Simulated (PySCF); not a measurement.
Can point charges reproduce the dipole moment of `CC(C)S[C@@H]1C[Si@H]1C(F)F`?

Coordinates (GFN2-xTB, Å) and charges (e) from the PBE0/pcSseg-1 density (PySCF):

| atom | x | y | z | Mulliken | IAO | Hirshfeld | ESP-fitted |
| --- | --- | --- | --- | --- | --- | --- | --- |
| C1 | 2.406 | 0.680 | 0.533 | -0.2057 | -0.4177 | -0.1243 | -0.7152 |
| C2 | 2.191 | -0.740 | 0.042 | -0.4546 | -0.1643 | -0.0170 | +0.4365 |
| C3 | 2.279 | -0.853 | -1.470 | -0.2033 | -0.4195 | -0.1241 | -0.6803 |
| S4 | 0.600 | -1.436 | 0.671 | +0.0493 | +0.0599 | -0.0135 | -0.3084 |
| C5 | -0.619 | -0.271 | 0.053 | -0.5770 | -0.4625 | -0.1281 | -0.2176 |
| C6 | -0.955 | 0.946 | 0.945 | -0.4104 | -0.5183 | -0.1687 | -0.4948 |
| Si7 | -2.350 | -0.307 | 0.806 | +0.6743 | +0.7771 | +0.3221 | +0.2761 |
| C8 | -3.764 | 0.165 | -0.422 | +0.2640 | +0.1930 | +0.0645 | +0.1613 |
| F9 | -4.859 | 0.585 | 0.270 | -0.3072 | -0.3027 | -0.1146 | -0.1906 |
| F10 | -3.384 | 1.208 | -1.209 | -0.3077 | -0.3002 | -0.1045 | -0.1740 |
| H11 | 2.311 | 0.728 | 1.616 | +0.1250 | +0.1468 | +0.0382 | +0.1793 |
| H12 | 1.680 | 1.355 | 0.086 | +0.1249 | +0.1393 | +0.0377 | +0.2262 |
| H13 | 3.404 | 1.018 | 0.258 | +0.1185 | +0.1410 | +0.0420 | +0.1739 |
| H14 | 2.921 | -1.410 | 0.504 | +0.1535 | +0.1508 | +0.0434 | +0.0835 |
| H15 | 2.074 | -1.872 | -1.789 | +0.1278 | +0.1506 | +0.0378 | +0.1539 |
| H16 | 1.566 | -0.187 | -1.953 | +0.1103 | +0.1343 | +0.0390 | +0.2039 |
| H17 | 3.278 | -0.577 | -1.803 | +0.1177 | +0.1423 | +0.0432 | +0.1786 |
| H18 | -0.476 | -0.077 | -1.003 | +0.1829 | +0.1570 | +0.0394 | +0.1694 |
| H19 | -0.399 | 1.001 | 1.870 | +0.1619 | +0.1656 | +0.0416 | +0.2002 |
| H20 | -1.004 | 1.904 | 0.442 | +0.1612 | +0.1643 | +0.0465 | +0.1924 |
| H21 | -2.801 | -1.208 | 1.844 | -0.0244 | -0.0832 | -0.0470 | +0.0330 |
| H22 | -4.107 | -0.634 | -1.093 | +0.1190 | +0.1466 | +0.0466 | +0.1126 |

What dipole does each set of charges give (1 e·Å = 4.803 D), and what does the density give?

The full density gives (1.49, -0.32, -0.52) D, 1.61 D in size; dipole vectors point from the negative to the positive end.

```tsv
scheme	μx	μy	μz	size (D)	share of the full size (%)	angle to the full dipole (°)
Mulliken	1.06	-1.93	0.89	2.38	148	63
IAO	1.15	-3.32	1.07	3.67	228	68
Hirshfeld	0.41	-1.16	0.31	1.27	79	66
ESP-fitted	1.50	-0.32	-0.52	1.62	100	0
```

Which set comes closest?

Length of the difference vector: ESP-fitted 0.01 D, Hirshfeld 1.60 D, Mulliken 2.18 D, IAO 3.41 D. Closest: ESP-fitted. 

What is left for the Hirshfeld atoms' own dipoles?

The shares of the density sum to the whole, so what Σ q r misses lies in dipoles about the nuclei. The atomic dipoles sum to (1.49, -0.32, -0.52) − (0.41, -1.16, 0.31) = (1.08, 0.84, -0.83) D, 1.60 D in size.

With the origin at the mean of the coordinates, (0.000, 0.001, -0.036) Å, which are the largest single terms, by size, of the IAO dipole along the direction of the full one?

Si7 -8.90, F9 +6.85, C3 -5.52, F10 +4.32, C1 -3.83 D; all 22 atoms together +1.37 D. The single terms depend on the origin, their sum doesn't.

Give the size of the full dipole in other units.

1.61 D = 0.634 au = 0.335 e·Å = 5.37 × 10⁻³⁰ C·m.

One conformer (not necessarily the lowest) at the GFN2-xTB geometry, without solvent, vibrations or thermal averaging.

The run behind these numbers computed NMR shieldings as well. On an Arm Neoverse N1 with one thread, shared host with 64 logical CPUs at a one-minute load of 62, this took 1.8 min of wall time and 1.1 GiB of memory at its peak.

Shape of the structure used: `[CH3:1][CH:2]([CH3:3])[S:4][C@@H:5]1[CH2:6][Si@H:7]1[CH:8]([F:9])[F:10]`: C1–C2–S4–C5 58°, C2–S4–C5–C6 -89°, C6–Si7–C8–F9 -104°.
